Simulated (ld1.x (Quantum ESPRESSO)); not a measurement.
**thorium: one change to a TM potential, before and after**

```json
{"Element": "thorium", "Generator": "ld1.x (Quantum ESPRESSO) 7.5", "Type": "norm-conserving Troullier–Martins (Kleinman–Bylander form)", "Functional": "PBE", "Relativity": "scalar-relativistic", "Frozen core": "[Xe] 4f14 5d10", "Valence charge": "12", "Reference configuration": "5f0 6s2 6p6 6d2 7s1 7p1", "Partial waves": "6s (bound): rc 2.40 bohr; 6p (bound): rc 2.45 bohr; 6d (bound): rc 3.00 bohr; 5f (bound, empty): rc 1.75 bohr", "Local potential": "all-electron potential smoothed inside 2.55 bohr (lloc = -1)", "Core correction": "none"}
```

Occupied shells without a wave of their own: 7p, 7s. They enter only through the test configuration that unscreens the potential.

Change: wave 6p (bound): rc 2.45 bohr becomes 6p (bound): rc 3.42 bohr.

Cutoffs: the cutoffs (Ry, on a coarse ladder) from which the occupation-weighted sum of valence levels, in a spherical-Bessel basis at the reference potential, stays within 10 and 1 mRy of its value at 400 Ry; they do not see the model core or the augmentation charge, which bear on the density cutoff. Errors are all-electron minus pseudo energies relative to the spin-unpolarised reference configuration.

**Question.** Predict the effect on cutoff, ghosts and configuration errors.

**Answer.** The potential gets softer (30 Ry and 40 Ry → 25 Ry and 35 Ry); of the 7 tests that both files solve, the error grows in 7 and shrinks in 0 by more than 15 % and 0.3 meV (median size 37.8 → 179.9 meV); neither file shows a bound ghost. A larger radius leaves more room for a smooth pseudo-wave, so fewer plane waves are needed. More of the atom is replaced by a form fitted at one configuration, so other configurations suffer.

| quantity | base | changed |
| --- | --- | --- |
| cutoff, loose | 30 Ry | 25 Ry |
| cutoff, tight | 40 Ry | 35 Ry |
| loose cutoff by channel (10 mRy a level) | s 15 Ry, p 15 Ry, d 8 Ry | s 15 Ry, p 8 Ry, d 8 Ry |
| bound ghosts | none | none |
| largest miss of a reference level, eV | 0.02 | 0.09 |
| error for 5f0 6s2 6p6 6d2 7s2 7p0, meV [ΔE -3.26 eV] | -24 | -88 |
| error for 5f0 6s2 6p6 6d2 7s1 7p0, meV [ΔE 3.63 eV] | -25 | -146 |
| error for 5f0 6s2 6p6 6d2 7s0 7p0, meV [ΔE 15.81 eV] | -38 | -225 |
| error for 5f0 6s2 6p6 6d1 7s2 7p0, meV [ΔE 2.94 eV] | -40 | -180 |
| error for 5f0 6s2 6p6 6d1 7s0 7p0, meV [ΔE 34.63 eV] | -56 | -338 |
| error for 5f0 6s2 6p5 6d2 7s2 7p0, meV [ΔE 24.36 eV] | -43 | -250 |
| error for 5f0 6s2 6p6 6d2 7s0 7p2, meV [ΔE 3.43 eV] | +27 | +118 |

Base: The cutoffs count occupied waves only; the empty 5f level needs 80 Ry at the loose tolerance. Changed file: The cutoffs count occupied waves only; the empty 5f level needs 80 Ry at the loose tolerance. The 7p, 7s levels have no wave, so the channel is fitted at the deeper level alone: the likely source of the large errors.

Timing: two timed runs behind this needed 2 s of wall time each, on one thread (processor not recorded).
